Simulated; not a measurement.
One start relaxed at several levels (unnamed code in def2-TZVP with def2 ECPs; PBE unrestricted, r2SCAN unrestricted, B3LYP (VWN5) unrestricted, PBE0 unrestricted): [Hf(OH)3]+, multiplicity 1.

```xyz
7

Hf     0.0943    -0.0863     0.1222
O      1.5721    -0.1456    -0.9143
H      2.4803    -0.4323    -1.1067
O     -0.4142    -0.9252     1.6641
H     -1.1849    -0.9388     2.2210
O     -1.2882     0.9897    -0.5990
H     -1.2595     1.5383    -1.3872
```
Charge +1, spin multiplicity 1.

Bonds are judged by distance (1.2 times the sum of covalent radii, 1.32 for bridging hydrogen, 1.5 where pieces are held stiffly; atoms across a flat four-ring of two O, N, S or halogen bridges, and doubly bridged s-block atoms, are not joined).

```tsv
level	first stationary point	lowering from it (kcal/mol)	final structure	point group	Hf–O bonds (Å)	O–H bonds (Å)	lowest mode (cm⁻¹)	rough cost (core-s, shared machine)
PBE	minimum	0.0	same bonds, pyramidal, angles summing to 332°	C3v	1.882	0.969	128	200
r2SCAN	minimum	0.0	same bonds, pyramidal, angles summing to 334°	C3v	1.875	0.961	127	300
B3LYP (VWN5)	minimum	0.0	same bonds, pyramidal, angles summing to 338°	C3v	1.883	0.961	114	300
PBE0	minimum	0.0	same bonds, pyramidal, angles summing to 337°	C3v	1.870	0.958	118	400
```

No other multiplicity that converged ends lower. At the end point <S²> = 0.00. Spin–orbit coupling is left out, which matters for heavy atoms.
